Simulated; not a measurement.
`C=[CH][GeH2][SiH3]` + `C#CC` → `C#[C][GeH2][SiH3]` + propene  (formal exchange of groups at a Ge–C bond)

Computed with an electronic-structure code on PBE0-D4/def2-TZVP structures; ΔE is electronic, products minus reactants. CBS: MP2 limit from def2 TZ/QZ plus the TZ coupled-cluster correction, frozen cores. This one scheme is used for every species. DFT in def2-TZVPP. B3LYP here is the variant with VWN-RPA as its local correlation; programs differ in this. For Ge outer-core shells are correlated without core-valence functions, which leaves a few kJ/mol of doubt a bond. Scalar relativity is left out up to krypton. Each species was taken in one conformer, which may not be the lowest.

`C=[CH][GeH2][SiH3]`:

```xyz
12

C     1.868   -0.010    1.483
C     1.229   -0.572    0.465
Ge   -0.704   -0.589    0.295
Si   -1.391    0.738   -1.562
H     1.338    0.464    2.305
H     2.953    0.000    1.545
H     1.812   -1.032   -0.331
H    -1.304   -0.037    1.602
H    -1.200   -2.035    0.097
H    -0.741    0.244   -2.806
H    -0.995    2.156   -1.351
H    -2.866    0.674   -1.741
```

`C#CC`:

Cartesian coordinates in Å:
```
C -0.563 -0.444 1.542
C -0.166 -0.131 0.454
C 0.314 0.248 -0.861
H -0.916 -0.721 2.506
H 0.766 1.242 -0.839
H 1.068 -0.458 -1.218
H -0.504 0.263 -1.584
```

`C#[C][GeH2][SiH3]`:

```xyz
10

C     1.347    1.841    1.566
C     0.581    0.960    1.264
Ge   -0.600   -0.426    0.714
Si   -0.308   -0.775   -1.623
H     2.020    2.620    1.843
H    -2.033    0.013    1.051
H    -0.260   -1.686    1.525
H     1.098   -1.164   -1.898
H    -0.630    0.475   -2.358
H    -1.215   -1.860   -2.083
```

`C=CC`:

```xyz
9

C     0.147   -1.032   -0.913
C     0.193   -0.432    0.268
C    -0.208    0.979    0.529
H    -0.200   -0.509   -1.799
H     0.454   -2.064   -1.038
H     0.549   -0.997    1.128
H    -1.013    1.028    1.270
H     0.628    1.555    0.938
H    -0.551    1.472   -0.383
```

(1) Is it downhill or uphill in electronic energy at CCSD(T)/CBS, and by how much? (Estimate.)

(2) What do these levels give: B3LYP-D4, ωB97M-V, r2SCAN, HF/def2-QZVPP, SCS-MP2/def2-QZVPP, CCSD/CBS(def2)? (Best estimate.)

Largest T1 diagnostic among the species: 0.013.

## Answers

(1) The calculation gave: Downhill: ΔE = -0.20 eV.

(2) The calculation gave: B3LYP-D4 -0.16, ωB97M-V -0.19, r2SCAN -0.17, HF/def2-QZVPP -0.25, SCS-MP2/def2-QZVPP -0.23, CCSD/CBS(def2) -0.20 eV.

Wall times of runs on species here (7 to 12 atoms): PBE0-D4/def2-TZVPP single point (4 runs), 0.75 to 3.3 s each; B97M-V/def2-TZVPP single point (2 runs), 2.2 to 3.1 s each; wB97M-V/def2-TZVPP single point (4 runs), 2.6 to 11 s each; PBE0-D4/def2-TZVP relaxation (4 runs), 4.9 to 77 s each; PBE0-D4/def2-TZVP vibrational analysis (2 runs), 21 to 38 s each; CCSD(T)/def2-TZVPP single point (4 runs), 7 s to 2.1 min each. They ran on 2 to 4 threads of Arm Neoverse V1 or Intel Xeon Platinum 8259CL (where recorded). Some hosts were shared, and the program was a development build.
